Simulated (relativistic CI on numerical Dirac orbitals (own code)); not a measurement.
## Th51+: q coefficients and field-shift factors

Method of calculation: Dirac-Coulomb-Breit CI, KLI orbitals optimised for each configuration, derivatives by finite differences, unscaled Slater integrals, QED left out (own radial code, finite nucleus).

CI space (outside the closed core [Ar] 3d10): 4s2 4p6 4d3, 4s2 4p6 4d2 4f, 4s2 4p5 4d4, 4s2 4p6 4d 4f2, 4s 4p6 4d4, 4p6 4d5, 4s2 4p6 4d2 5s, 4s2 4p6 4d 4f 5s. Levels of other configurations are missing.

With x = (α/α₀)² − 1 an excitation energy changes as ω = ω₀ + qx; K = 2q/ω₀ is the relative enhancement. Terms are leading LS components, so labels can repeat. The field-shift factor is F = δν/δ⟨r²⟩ for the transition from the lowest level.

Lowest level 4s2 4p6 4d3 2D_3/2.

```
              Level  ω₀ (cm⁻¹)   q (cm⁻¹)      K  F (GHz/fm²)
 4s2 4p6 4d3 4F_5/2     384879     434400   2.26         28.4
 4s2 4p6 4d3 4P_3/2     408408     431700   2.11         27.7
 4s2 4p6 4d3 4P_1/2     432056     433200   2.01           27
 4s2 4p6 4d3 2G_7/2     432568     436500   2.02         28.7
 4s2 4p6 4d3 2H_9/2     433277     430800   1.99         29.7
 4s2 4p6 4d3 2D_5/2     532910     444500   1.67         28.7
 4s2 4p6 4d3 4F_7/2     807527     865900   2.14         56.9
 4s2 4p6 4d3 4F_9/2     831584     868800   2.09           58
 4s2 4p6 4d3 4P_3/2     845957     869400   2.06         55.1
 4s2 4p6 4d3 2P_1/2     859692     869900   2.02         55.6
 4s2 4p6 4d3 4P_5/2     862830     863900      2         53.7
4s2 4p6 4d3 2H_11/2     874891     866000   1.98         59.3
 4s2 4p6 4d3 2F_5/2     905633     874900   1.93         54.8
 4s2 4p6 4d3 2F_7/2     907804     866200   1.91           56
 4s2 4p6 4d3 2D_3/2     990349     875800   1.77         57.8
 4s2 4p6 4d3 2G_9/2    1252194  1.303e+06   2.08         85.3
 4s2 4p6 4d3 2P_3/2    1305184  1.303e+06      2         83.1
 4s2 4p6 4d3 2D_5/2    1347436    1.3e+06   1.93           85
4s2 4p5 4d4 4P°_3/2    1784766     127200  0.143         46.7
4s2 4p5 4d4 4D°_5/2    2131913     560600  0.526         74.3
4s2 4p5 4d4 4P°_1/2    2171277     561500  0.517         71.5
4s2 4p5 4d4 4D°_7/2    2178211     562400  0.516         75.2
4s2 4p5 4d4 2D°_3/2    2179962     554400  0.509         74.3
```

At this charge energies of transitions that change n are usually good to better than 1 %, and those within a shell (Δn = 0) to a few per cent.
